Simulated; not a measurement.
Q: Isoelectronic series with 52 electrons, each ion in its NIST ground configuration. All-electron calculation, scalar-relativistic Kohn-Sham, PBEsol, spin-polarised, spherical densities, point nucleus; open shells are filled with parallel spins first (spin-orbit coupling, left out, can overturn this in heavy ions). Program: a radial shooting solver on a logarithmic mesh with Libxc functionals. Total energies (hartree) and mean radii <r> (bohr) (* marks an orbital that is empty in some or all of the ions):

ion,configuration,E (hartree),5p down*,5p up*,5s down*
Te,[Kr] 4d10 5s2 5p4,-6791.60814,2.694,2.642,2.079
Nd8+,[Kr] 4d10 4f2 5s2 5p2,-9604.3402,1.448,1.441,1.319
Er16+,[Kr] 4d10 4f6,-12995.4249,1.084,1.077,1.011
Os24+,[Kr] 4d10 4f6,-17000.0990,0.8499,0.8462,0.8004
Po32+,[Kr] 4d10 4f6,-21662.0643,0.7011,0.6987,0.6610
Fm48+,[Kr] 4d10 4f6,-33246.1421,0.5186,0.5174,0.4828

Estimate the row of U40+ ([Kr] 4d10 4f6).

A: E (hartree) -27046.3957; 5p down* 0.5966; 5p up* 0.5949; 5s down* 0.5602.

Time and hardware: 7 timed runs behind this needed 0.22 to 0.25 s of wall time each (median 0.23 s), on one thread (processor not recorded).
